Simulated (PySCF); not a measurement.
Compound: 2,2,2-trifluoroethylhydrazine, C2H5F3N2.
Geometry (GFN2-xTB, Å), atoms numbered from 1 in this order:
```xyz
12
C2H5F3N2 angstrom
N      2.1329    0.1252   -0.0064
N      0.8575    0.0165    0.5806
C     -0.2428   -0.1172   -0.3621
C     -1.5649   -0.1205    0.3849
F     -1.6811   -1.1361    1.2416
F     -2.6025   -0.2066   -0.4637
F     -1.7434    1.0073    1.0900
H      2.4186   -0.7918   -0.3375
H      2.1513    0.7784   -0.7948
H      0.7199    0.8262    1.1817
H     -0.2943    0.6945   -1.1125
H     -0.1501   -1.0766   -0.8837
```

The closed-shell ground state was solved at several levels (PySCF, density fitting, gas phase, non-relativistic).

| level | basis functions | total energy (Eh) | HOMO (eV) | LUMO (eV) | gap (eV) | dipole (D) |
| --- | --- | --- | --- | --- | --- | --- |
| PBE0/pcSseg-1 | 144 | -487.6863 | -7.17 | 1.06 | 8.23 | 2.89 |
| wB97X-D/def2-SVPD | 189 | -487.7489 | -9.24 | 2.14 | 11.38 | 2.86 |

Task: What might B3LYP/pcJ-1 (239 basis functions) give for the same quantities?

Result: Total energy -488.2337 Eh, HOMO -6.89 eV, LUMO 0.76 eV, gap 7.65 eV, dipole 2.86 D.

Task: Over all these levels, which gives the widest orbital gap and which the narrowest?

Result: wB97X-D/def2-SVPD (range-separated hybrid) has the widest, 11.38 eV, and B3LYP/pcJ-1 (global hybrid, 20 % exact exchange) the narrowest, 7.65 eV. Functional and basis both differ between the two, so the spread mixes both effects.

Task: How far do the dipole and the HOMO energy spread over the levels?

Result: The dipole runs from 2.86 to 2.89 D (mean 2.87 D) and the HOMO from -9.24 to -6.89 eV.

One conformer stands for the species.

The pairwise dispersion term of wB97X-D wasn't added to the energies; at a given geometry it leaves orbitals and properties as they are.

Wall time of the runs with 12 atoms in the input: PBE0/pcSseg-1 NMR shielding, 13 s on one thread of Arm Neoverse V1; B3LYP/pcJ-1 indirect spin-spin coupling, 53 s on one thread of Arm Neoverse V1; TDDFT wB97X-D/def2-SVPD, 67 s on one thread (processor not recorded). The times give a sense of scale, and aren't a controlled comparison. Some hosts were shared, so the times are rough.
